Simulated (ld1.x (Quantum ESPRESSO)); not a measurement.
## Building the PAW potential for Pb (BP86, scalar-relativistic).

Input for ld1.x (Quantum ESPRESSO) 7.5:

```
&input
   title='Pb', zed=82., rel=1, dft='BP', iswitch=3,
   config='[Xe] 4f14 5d10 6s2 6p2',
   nld=3, rlderiv=2.20, eminld=-4.0, emaxld=5.0, deld=0.02
 /
 &inputp
   pseudotype=3, lpaw=.true., tm=.true., lloc=-2, rcloc=1.45,
   nlcc=.true., rcore=1.65,
   which_augfun='PSQ', rmatch_augfun_nc=.true.,
   file_pseudopw='Pb.UPF', file_wfcaegen='ae.wfc', file_wfcncgen='nc.wfc', file_beta='beta', file_chi='chi', file_wfcusgen='us.wfc'
 /
6
6S  1  0   2.00   0.00  1.40  1.65  0.0
6S  1  0   0.00   1.15  1.40  1.65  0.0
6P  2  1   2.00   0.00  1.60  2.00  0.0
6P  2  1   0.00   0.55  1.60  2.00  0.0
5D  3  2  10.00   0.00  1.35  1.70  0.0
5D  3  2   0.00  -1.20  1.35  1.70  0.0
 &test
   configts(1)='5d10 6s2 6p2'
 /
```

Command:

```bash
ld1.x < Pb.in > Pb.out
```

The program printed (shortened: banner, matrices, multipoles, cross overlaps and the repeated all-electron block are left out):

```
[... start of the log left out ...]
     s(6P/6P) =  1.000000  <r> =   3.3557  <r2> =   13.1360  r(max) =   2.6665

     ------------------------ End of All-electron run ------------------------

     --------------------- Generating PAW atomic setup --------------------

      Generating local potential from pseudized AE potential:
      Matching radius rcloc =   1.4500
      Enforcing V''(0)=0 (lloc=-2)

      Local pseudo, rcloc= 1.445 Estimated cut-off energy=    15.45 Ry

      Computing core charge for nlcc:

       r > 1.66 : true rho core
       r < 1.66 : rho core = a sin(br)/r    a=   1.85  b=   1.69

      Integrated core pseudo-charge :   2.16
      Wfc-us  6S rcutus= 1.638  Estimated cut-off energy=    44.40 Ry
      Wfc-us  6S rcutus= 1.638  Estimated cut-off energy=    17.16 Ry
      Wfc-us  6P rcutus= 2.000  Estimated cut-off energy=    17.43 Ry
      Wfc-us  6P rcutus= 2.000  Estimated cut-off energy=    18.30 Ry
      Wfc-us  5D rcutus= 1.679  Estimated cut-off energy=    41.83 Ry
      Wfc-us  5D rcutus= 1.679  Estimated cut-off energy=    43.67 Ry

     Required augmentation: PSQ   radius:    2.000000

     Q pseudized with Bessel functions
     Expected ecutrho=     236.2665 due to l1=  2   l2=  2

 %%%%%%%%%%%%%%%%%%%%%%%%%%%%%%%%%%%%%%%%%%%%%%%%%%%%%%%%%%%%%%%%%%%%%%%%%%%%%%
     Error in routine new_paw_hamiltonian (1):
     negative rho
 %%%%%%%%%%%%%%%%%%%%%%%%%%%%%%%%%%%%%%%%%%%%%%%%%%%%%%%%%%%%%%%%%%%%%%%%%%%%%%

     stopping ...
```

The run stopped because the spherical valence density built from the smooth waves and the augmentation charge turned negative at some radius.

The run took about 0.22 s on one core of a shared server CPU.
